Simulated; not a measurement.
Problem. Species: the radon ion Rn4+. Configuration: [Hg] 6p2. All-electron calculation, scalar-relativistic Kohn-Sham, r2SCAN, spin-polarised, spherical densities, finite nucleus; open shells are filled with parallel spins first (spin-orbit coupling, left out, can overturn this in heavy ions); meta-GGA in the generalised Kohn-Sham scheme; Fermi nuclear charge, rms radius 5.6915 fm. Program: a radial shooting solver on a logarithmic mesh with Libxc functionals. Some entries of the table are withheld. Estimate them.

orbital,occ.,eigenvalue (Ry),<r> (bohr),r(max) (bohr)
1s up,1,-7255.304,0.01504,0.009126
1s down,1,-7255.296,0.01504,0.009126
2s up,1,-1326.279,0.06324,0.05340
2s down,1,-1326.278,0.06324,0.05340
2p up,3,-1125.275,0.05800,0.04490
2p down,3,-1125.271,0.05800,0.04490
3s up,1,-328.6803,0.1630,0.1506
3s down,1,-328.6781,0.1630,0.1506
3p up,3,-271.6149,0.1659,0.1518
3p down,3,-271.6118,0.1659,0.1518
3d up,5,-216.7319,0.1506,0.1240
3d down,5,-216.7287,0.1506,0.1240
4s up,1,-81.39097,0.3565,0.3374
4s down,1,-81.38477,0.3565,0.3374
4p up,3,-62.63114,0.3812,0.3574
4p down,3,-62.62492,0.3812,0.3574
4d up,5,-41.88889,0.3985,0.3620
4d down,5,-41.88174,0.3985,0.3621
4f up,7,-19.32313,0.4072,0.3215
4f down,7,-19.31505,0.4071,0.3215
5s up,1,-18.28432,0.7706,0.7206
5s down,1,-18.26561,0.7711,0.7208
5p up,3,-12.80843,0.8705,0.8002
5p down,3,-12.79580,0.8705,0.8007
5d up,5,-6.66299,1.068,0.9321
5d down,5,-6.63790,1.061,0.9318
6s up,1,(1),(2),1.616
6s down,1,(3),(4),1.594
6p up,2,-3.37829,2.079,1.907
6p down,0,-3.14512,2.061,1.890
6d up,0,-1.94022,2.749,2.498
5f up,0,-1.77852,2.036,1.610
7s up,0,-1.76583,3.538,3.381
6d down,0,-1.71334,2.733,2.492
5f down,0,-1.62374,1.942,1.521

Solution. 
(1) 6s up eigenvalue (Ry): -4.66395
(2) 6s up <r> (bohr): 1.760
(3) 6s down eigenvalue (Ry): -4.47553
(4) 6s down <r> (bohr): 1.730

Timing: the calculation behind this took 0.28 s (wall time) on one thread (processor not recorded).
